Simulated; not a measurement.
```yaml
crystal:
  periodic: [false, false, false]
  atoms:
    - {symbol: F, position_ang: [1.962778, 1.533657, 4.193205]}
    - {symbol: P, position_ang: [1.983282, -0.213908, 3.204043]}
    - {symbol: F, position_ang: [3.804518, 0.271524, 2.490898]}
    - {symbol: F, position_ang: [1.249510, 1.746234, 0.947227]}
    - {symbol: F, position_ang: [2.502383, -1.436123, 4.670395]}
    - {symbol: F, position_ang: [1.834923, -1.550658, 1.695817]}
    - {symbol: F, position_ang: [-0.018640, -0.279009, 3.374601]}
    - {symbol: C, position_ang: [-4.115080, -1.272970, 1.464580]}
    - {symbol: C, position_ang: [-2.975377, -2.433332, 0.811133]}
    - {symbol: C, position_ang: [-1.620202, -1.875283, -0.143271]}
    - {symbol: C, position_ang: [-1.366299, -0.158591, -0.466997]}
    - {symbol: C, position_ang: [-2.544755, 0.983418, 0.184180]}
    - {symbol: C, position_ang: [-3.906671, 0.437657, 1.145653]}
    - {symbol: I, position_ang: [-2.358540, 3.580775, -0.336084]}
    - {symbol: C, position_ang: [1.431560, 1.268605, -0.690015]}
    - {symbol: C, position_ang: [2.910092, 1.695873, -1.500856]}
    - {symbol: C, position_ang: [3.115324, 1.194936, -3.169265]}
    - {symbol: C, position_ang: [1.854022, 0.273983, -3.968855]}
    - {symbol: C, position_ang: [0.386823, -0.147155, -3.106140]}
    - {symbol: C, position_ang: [0.135802, 0.349243, -1.434032]}
    - {symbol: H, position_ang: [-5.180507, -1.693375, 2.226557]}
    - {symbol: H, position_ang: [-3.133633, -3.777217, 1.055936]}
    - {symbol: H, position_ang: [-0.697262, -2.771867, -0.628513]}
    - {symbol: H, position_ang: [-4.807844, 1.350044, 1.638288]}
    - {symbol: H, position_ang: [3.873048, 2.394269, -0.814903]}
    - {symbol: H, position_ang: [4.271070, 1.521010, -3.839145]}
    - {symbol: H, position_ang: [2.014068, -0.122537, -5.275559]}
    - {symbol: H, position_ang: [-0.604435, -0.869188, -3.728902]}
basis:
  gaussian: {orbitals: def2-TZVPP, fitting: {mean_field: def2-universal-jkfit}, point_charges: [{charge: 1.00, position_ang: [8.543, 0.115, -0.323]}]}
total_charge: 1
magnetization: {spin_polarized: false, initial_magnetization: 1}
hamiltonian: {xc: {name: HF}}
scf: {lower_state_search: off}
```

```sh
$ dft run in.yaml --threads 2 --pin off --events-out ev --progress --plain --max-ram 32768MiB --backend cuda --devices 0, --max-vram 18GiB
```

Shortened log:

```
Functional definition: HF
  name "HF"
  cite "Fock, Z. Phys. 61, 126 (1930) doi:10.1007/BF01340294"
  parent pbe
  exchange = exact_x
  correlation = 0
these checks for a lower state are left out or cut short: stability, starts, cluster_reference, orbital_swaps, neighbouring_geometries, increment
1852 factors; integrals over basis functions are off by at most 1.6e0 eV
mean field evaluation 1: about -45992.6396 eV, gradient 9.9e1 eV
mean field evaluation 2: about -44980.8102 eV, gradient 3.9e2 eV
mean field evaluation 4: about -46023.2462 eV, gradient 1.9e1 eV
mean field evaluation 8: about -46026.4169 eV, gradient 5.6e0 eV
mean field evaluation 16: about -46026.5321 eV, gradient 2.8e-1 eV
mean field -46026.65532635 eV, -1691.4483852559 hartree, gradient 2.6e-6 eV, S^2 0.750000; 0 other end points of the search recorded, 0 dependent functions left out
reference -46026.65532635 eV, -1691.4483852559 hartree; 87, 86 occupied and 675, 676 virtual orbitals, 1852 factors
Total energy: -46026.65532635 eV, -1691.4483852559 hartree
Checks for a lower state left out: stability, starts, cluster_reference, orbital_swaps, neighbouring_geometries, increment
```

Hardware: 2 threads of AMD EPYC 7R13 on a shared host and a share (18 GiB) of an NVIDIA H100 80GB HBM3. Wall time 14 s.

In the def2 sets I takes a core potential; there is no spin–orbit coupling.

With spin_polarized false and unpaired electrons the run is restricted open-shell.
